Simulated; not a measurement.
Reactions of C3H6AlF, SMILES `C[C]([AlH2])=CF`.

Computed with an electronic-structure code on PBE0-D4/def2-TZVP structures; ΔE is electronic, products minus reactants. CCSD(T)/CBS adds triple-zeta CCSD(T) − MP2 to the extrapolated MP2 energy (def2 sets, frozen cores). This one scheme is used for every species. Double bonds are as drawn, so ΔE can hold a change between cis and trans. def2 core potentials past Kr. For In outer-core shells are correlated without core-valence functions, which leaves a few kJ/mol of doubt a bond. One conformer a species, not always the lowest.

```csv
reaction,CCSD(T)/CBS(def2) (kJ/mol)
`C/[C]([AlH2])=C\F` + H–F → `C/C(F)=C\F` + `[AlH3]`,109
`C/[C]([AlH2])=C\F` + `SBS` → `[AlH2][S]BS` + `C/C=C\F`,-90
`C/[C]([AlH2])=C\F` + `[NH2][InH][OH]` → `C[NH][InH][OH]` + `F/C=[CH]/[AlH2]`,45
`C/[C]([AlH2])=C\F` + `BCS` → `[AlH2][SH]` + `BC/C(C)=C\F`,-135
`C/[C]([AlH2])=C\F` + CH₄ → `CC(C)=CF` + `[AlH3]`,?
`C/[C]([AlH2])=C\F` + `[CH2]1[NH][AlH]1` → `[AlH2][N]1[CH2][AlH]1` + `C/C=C\F`,?
```

Question: Fill in the missing values. (An estimate is asked.)

Answer: The calculation gave: `C/[C]([AlH2])=C\F` + CH₄ → `CC(C)=CF` + `[AlH3]`: +56.3 kJ/mol; `C/[C]([AlH2])=C\F` + `[CH2]1[NH][AlH]1` → `[AlH2][N]1[CH2][AlH]1` + `C/C=C\F`: -93.1 kJ/mol.

Largest T1 diagnostic: 0.016, for `[NH2][InH][OH]`.

Wall times of runs on species here (2 to 14 atoms): PBE0-D4/def2-TZVP relaxation (17 runs), 0.76 to 80 s each on 2 to 4 threads; PBE0-D4/def2-TZVP vibrational analysis (12 runs), 1.2 s to 2.6 min each on 2 threads. They ran on various AMD EPYC, Arm Neoverse and Intel Xeon processors (where recorded). Some hosts were shared with other jobs. The program was a development build.
